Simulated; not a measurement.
Ac22+, 67 electrons, occupied as [Kr] 4d10 4f14 5s2 5p5.

Method: scalar-relativistic Kohn-Sham, PBE, spin-unpolarised, spherical densities, point nucleus; computed with a radial shooting solver on a logarithmic mesh with Libxc functionals.

Energy parts (eV):
part                       energy
total                  -694532.36
kinetic                 807806.20
electron-nucleus      -1715851.03
Hartree                 225084.58
exchange-correlation    -11572.11

Orbitals (lengths in bohr, moments of r in powers of bohr; <r^-3> diverges for s and p1/2; r(90%) holds 90 % of the orbital's charge):
orbital  occ.  eigenvalue (eV)  <r^-3>      <r>  r(90%)
1s          2        -107646.4       -  0.01431  0.0264
2s          2        -20294.41       -  0.06015  0.0938
2p          6        -17117.04   41350  0.05561  0.0909
3s          2        -5438.464       -   0.1551   0.228
3p          6        -4548.697    9920   0.1586   0.237
3d         10        -3741.288    1135   0.1440   0.223
4s          2        -1719.942       -   0.3363   0.481
4p          6        -1427.523    2587   0.3603   0.520
4d         10        -1121.118   269.4   0.3733   0.552
4f         14        -791.8654   59.98   0.3696   0.572
5s          2        -720.8702       -   0.6742   0.942
5p          5        -621.8658   719.7   0.7357    1.03

The highest occupied level is 5p at -621.87 eV. Summed over all electrons, <r^2> = 9.507 bohr^2, which gives a Langevin (diamagnetic) susceptibility term of -7.53 x 10^-6 cm^3/mol. For comparison, the ionisation energy in NIST's Atomic Spectra Database is 640 eV (theoretical). In exact Kohn-Sham theory the highest level is minus the ionisation energy, but local and semilocal functionals leave it too shallow, through self-interaction and a potential that decays too fast; potentials with the right tail come closer. The density falls to 0.001 e/bohr^3 at r = 1.64 bohr.

Beside tabulated values, note that spin-unpolarised runs miss the spin-polarisation part of the exchange energy of open shells, and scalar-relativistic runs lack spin-orbit coupling.

Timing: the calculation behind this needed 0.16 s of wall time on one thread (processor not recorded).
